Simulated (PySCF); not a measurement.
rubidium atom (Rb), doublet (core potentials on Rb). Base run: DF-HF/def2-TZVPD (PySCF).

Here is a job for PySCF.
```python
from pyscf import gto, scf
import numpy

mol = gto.Mole()
mol.atom = '''
    Rb    0.00000000    0.00000000    0.00000000
'''
mol.basis = 'def2-tzvpd'
mol.ecp = {'Rb': 'def2-tzvpd'}
mol.spin = 1
mol.verbose = 4
mol.build()
print('smallest overlap eigenvalue', numpy.linalg.eigvalsh(mol.intor('int1e_ovlp'))[0])

mf = scf.UHF(mol)
mf = mf.density_fit(auxbasis='def2-universal-jkfit')
mf.kernel()
```

Variants of this job, named by their change:

```csv
change,ΔE vs base (mEh),basis functions,orbitals kept,SCF cycles
base,0.000,33,33,8
remove_linear_dep_ threshold = 1e-3,0.000,33,33,8
remove_linear_dep_ threshold = 1e-4,0.000,33,33,8
remove_linear_dep_ threshold = 1e-2,0.000,33,33,8
remove_linear_dep_ threshold = 1e-6,0.000,33,33,8
remove_linear_dep_ threshold = 1e-8,0.000,33,33,8
cart = on,-0.015,36,36,8
remove_linear_dep_ threshold = 1e-5,0.000,33,33,8
```

Open shells are given as the SCF converged; they aren't shown to be the lowest states, and a large step between rows can be another state.
